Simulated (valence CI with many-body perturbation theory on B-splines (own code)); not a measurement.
# E1 line list for Sg93+

Computed by valence CI with perturbative core correlation (CI+MBPT): three valence electrons over a frozen Dirac-Fock core [Ne], a basis of 11 s, 11 p, 9 d, 7 f, 5 g, 2 h, 1 i functions for each j, with the one-electron correlation potential Σ1 (screened to all orders), the two-electron term Σ2, the three-electron term Σ3, Breit, model QED; selected single and double excitations, second order for the rest (own B-spline code, finite nucleus).

The last digits are not significant, and no measured levels were compared; by estimate large intervals hold to a few tenths of a per cent, small ones and those within an open d or f shell to about a per cent.

Lines 1 to 50 of 265 in falling wavelength, among levels below 49045 × 10³ cm⁻¹, chosen from the strongest by gf and those to the six lowest levels. Wavelengths and rates use the calculated energies. Electric multipoles are in the length gauge, E1 and E2 with the static RPA response of the core. Weak lines are less certain than strong ones. Lines between different terms over intervals too small for the method are left out, as are lines whose strength nearly cancels. Where a level lies close to another of its J and parity, the split of strength between their lines is uncertain. The highest levels of a list are the least certain.

Levels are named by their leading jj configuration (3d3/2^4 stands for four electrons in 3d with j = 3/2), which in mixed levels can hold well under half, so a name can repeat and another be missing. Letters in brackets count levels of one name in rising energy.

| λ vac (Å) | Upper | Lower | A (s⁻¹) | log gf | Branch % |
| --- | --- | --- | --- | --- | --- |
| 48.64 | (3s 3p1/2 3p3/2) J=3/2 [a] | (3s^2 3p3/2) J=3/2 | 4.02e+09 | -2.24 | 0.6 |
| 47.13 | (3p1/2 3p3/2 3d5/2) J=9/2 | (3s 3p3/2 3d5/2) J=7/2 [b] | 1.98e+10 | -1.18 | 0.1 |
| 44.64 | (3s 3p1/2 3d3/2) J=3/2 [a] | (3s 3p1/2 3p3/2) J=3/2 [b] | 3.15e+09 | -2.42 | 2.7 |
| 44.48 | (3p1/2 3d3/2^2) J=5/2 | (3s 3d3/2^2) J=3/2 | 2.89e+10 | -1.29 | 0.2 |
| 43.48 | (3s 3p1/2 3p3/2) J=5/2 | (3s^2 3p3/2) J=3/2 | 4.00e+10 | -1.17 | 86.1 |
| 43.29 | (3s 3p1/2 3d5/2) J=7/2 | (3s^2 3d5/2) J=5/2 | 5.59e+10 | -0.90 | 3.0 |
| 42.32 | (3s 3d3/2 3d5/2) J=7/2 [b] | (3s 3p3/2 3d5/2) J=5/2 [b] | 3.21e+10 | -1.16 | 0.0 |
| 42.20 | (3p1/2 3p3/2 3d3/2) J=7/2 | (3s 3p3/2 3d3/2) J=5/2 [b] | 3.43e+10 | -1.14 | 0.0 |
| 41.77 | (3p1/2 3p3/2 3d5/2) J=9/2 | (3s 3p3/2 3d5/2) J=7/2 [a] | 2.01e+10 | -1.28 | 0.1 |
| 41.43 | (3s 3p1/2 3d3/2) J=3/2 [a] | (3s 3p1/2 3p3/2) J=5/2 | 3.61e+09 | -2.43 | 3.1 |
| 40.98 | (3p1/2 3p3/2 3d5/2) J=5/2 [a] | (3s 3p3/2 3d5/2) J=3/2 [a] | 5.07e+10 | -1.12 | 0.2 |
| 40.89 | (3s 3p1/2 3d5/2) J=5/2 [b] | (3s^2 3d5/2) J=5/2 | 4.63e+10 | -1.16 | 2.3 |
| 40.87 | (3p1/2 3p3/2 3d3/2) J=7/2 | (3s 3p3/2 3d3/2) J=7/2 | 4.18e+10 | -1.08 | 0.1 |
| 40.42 | (3s 3p1/2 3p3/2) J=3/2 [b] | (3s^2 3p3/2) J=3/2 | 6.40e+10 | -1.20 | 0.6 |
| 40.35 | (3s 3p1/2 3d5/2) J=3/2 | (3s^2 3d5/2) J=5/2 | 6.29e+10 | -1.21 | 1.6 |
| 40.18 | (3s 3p1/2^2) J=1/2 | (3s^2 3p1/2) J=1/2 | 1.03e+11 | -1.30 | 100.0 |
| 39.94 | (3s 3p1/2 3d3/2) J=5/2 | (3s 3p1/2 3p3/2) J=3/2 [b] | 2.99e+10 | -1.37 | 37.1 |
| 39.71 | (3p1/2 3p3/2 3d5/2) J=3/2 [b] | (3s 3p3/2 3d5/2) J=1/2 | 5.28e+10 | -1.30 | 0.1 |
| 39.46 | (3s 3p3/2 3d3/2) J=5/2 [a] | (3s 3p3/2^2) J=5/2 | 5.20e+10 | -1.14 | 0.2 |
| 39.36 | (3p1/2^2 3p3/2) J=3/2 | (3s 3p1/2 3p3/2) J=3/2 [b] | 9.09e+10 | -1.07 | 1.6 |
| 39.29 | (3p1/2 3p3/2 3d3/2) J=3/2 [a] | (3p1/2 3p3/2^2) J=3/2 | 5.30e+10 | -1.31 | 0.1 |
| 38.98 | (3p1/2 3p3/2 3d3/2) J=5/2 [a] | (3s 3p3/2 3d3/2) J=5/2 [a] | 7.26e+10 | -1.00 | 0.2 |
| 38.91 | (3p1/2^2 3d5/2) J=5/2 | (3s 3p1/2 3d5/2) J=3/2 | 7.57e+10 | -0.99 | 3.6 |
| 38.69 | (3p1/2 3p3/2 3d5/2) J=3/2 [a] | (3s 3p3/2 3d5/2) J=5/2 [a] | 9.64e+10 | -1.06 | 0.2 |
| 38.52 | (3s 3d3/2 3d5/2) J=7/2 [a] | (3s 3p3/2 3d5/2) J=7/2 [a] | 4.30e+10 | -1.12 | 0.1 |
| 38.43 | (3p1/2^2 3d5/2) J=5/2 | (3s 3p1/2 3d5/2) J=5/2 [b] | 8.00e+10 | -0.97 | 3.8 |
| 38.40 | (3p1/2 3p3/2 3d5/2) J=5/2 [a] | (3s 3p3/2 3d5/2) J=5/2 [a] | 4.84e+10 | -1.19 | 0.2 |
| 37.63 | (3s 3p1/2 3d3/2) J=3/2 [a] | (3s 3p1/2 3p3/2) J=3/2 [a] | 2.21e+10 | -1.73 | 19.1 |
| 37.35 | (3s 3p1/2 3d3/2) J=5/2 | (3s 3p1/2 3p3/2) J=5/2 | 2.03e+10 | -1.59 | 25.2 |
| 37.29 | (3p1/2 3p3/2^2) J=3/2 | (3s 3p3/2^2) J=5/2 | 1.15e+11 | -1.02 | 0.2 |
| 37.25 | (3p1/2^2 3d3/2) J=3/2 | (3p1/2^2 3p3/2) J=3/2 | 1.07e+11 | -1.05 | 28.7 |
| 37.18 | (3s 3p1/2 3p3/2) J=1/2 | (3s^2 3p3/2) J=3/2 | 7.53e+10 | -1.51 | 0.1 |
| 37.04 | (3p1/2 3p3/2 3d5/2) J=5/2 [b] | (3s 3p3/2 3d5/2) J=7/2 [a] | 7.68e+10 | -1.02 | 0.1 |
| 36.97 | (3p1/2 3d3/2^2) J=5/2 | (3p1/2 3p3/2 3d3/2) J=5/2 [a] | 4.48e+10 | -1.26 | 0.3 |
| 36.84 | (3p1/2^2 3p3/2) J=3/2 | (3s 3p1/2 3p3/2) J=5/2 | 1.33e+11 | -0.97 | 2.3 |
| 36.78 | (3p1/2 3p3/2 3d3/2) J=5/2 [b] | (3s 3p3/2 3d3/2) J=7/2 | 1.17e+11 | -0.85 | 0.1 |
| 36.75 | (3p1/2^2 3d3/2) J=3/2 | (3s 3p1/2 3d3/2) J=5/2 | 1.65e+11 | -0.87 | 44.2 |
| 36.69 | (3p1/2 3p3/2 3d5/2) J=7/2 | (3s 3p3/2 3d5/2) J=9/2 | 1.13e+11 | -0.74 | 0.2 |
| 36.53 | (3p1/2^2 3d5/2) J=5/2 | (3s 3p1/2 3d5/2) J=7/2 | 1.51e+11 | -0.74 | 7.1 |
| 36.15 | (3p1/2 3p3/2 3d5/2) J=9/2 | (3s 3p3/2 3d5/2) J=9/2 | 7.95e+10 | -0.81 | 0.4 |
| 35.54 | (3p1/2 3d3/2^2) J=3/2 | (3p1/2 3p3/2 3d3/2) J=5/2 [b] | 9.29e+10 | -1.15 | 0.1 |
| 34.61 | (3s 3p1/2 3d3/2) J=1/2 | (3s 3p1/2 3p3/2) J=3/2 [b] | 7.46e+09 | -2.57 | 0.0 |
| 34.23 | (3s 3p1/2 3d3/2) J=5/2 | (3s 3p1/2 3p3/2) J=3/2 [a] | 9.50e+07 | -4.00 | 0.1 |
| 33.80 | (3p1/2^2 3p3/2) J=3/2 | (3s 3p1/2 3p3/2) J=3/2 [a] | 2.08e+10 | -1.85 | 0.4 |
| 32.38 | (3s 3p1/2 3d3/2) J=3/2 [b] | (3s 3p1/2 3p3/2) J=3/2 [b] | 1.84e+09 | -2.94 | 0.0 |
| 32.30 | (3s^2 3d3/2) J=3/2 | (3s^2 3p3/2) J=3/2 | 5.96e+08 | -3.43 | 0.0 |
| 30.66 | (3s 3p1/2 3d3/2) J=3/2 [b] | (3s 3p1/2 3p3/2) J=5/2 | 3.79e+10 | -1.67 | 0.0 |
| 30.24 | (3s 3p1/2 3d3/2) J=1/2 | (3s 3p1/2 3p3/2) J=3/2 [a] | 1.32e+10 | -2.44 | 0.0 |
| 28.52 | (3s 3p1/2 3d3/2) J=3/2 [b] | (3s 3p1/2 3p3/2) J=3/2 [a] | 1.76e+07 | -5.07 | 0.0 |
| 17.63 | (3s 3p1/2 3d5/2) J=5/2 [b] | (3s^2 3d3/2) J=3/2 | 3.74e+11 | -0.98 | 18.4 |

Time and hardware: the run behind this took 99 s of wall time on one thread of Arm Neoverse V1. The host was shared with other jobs.
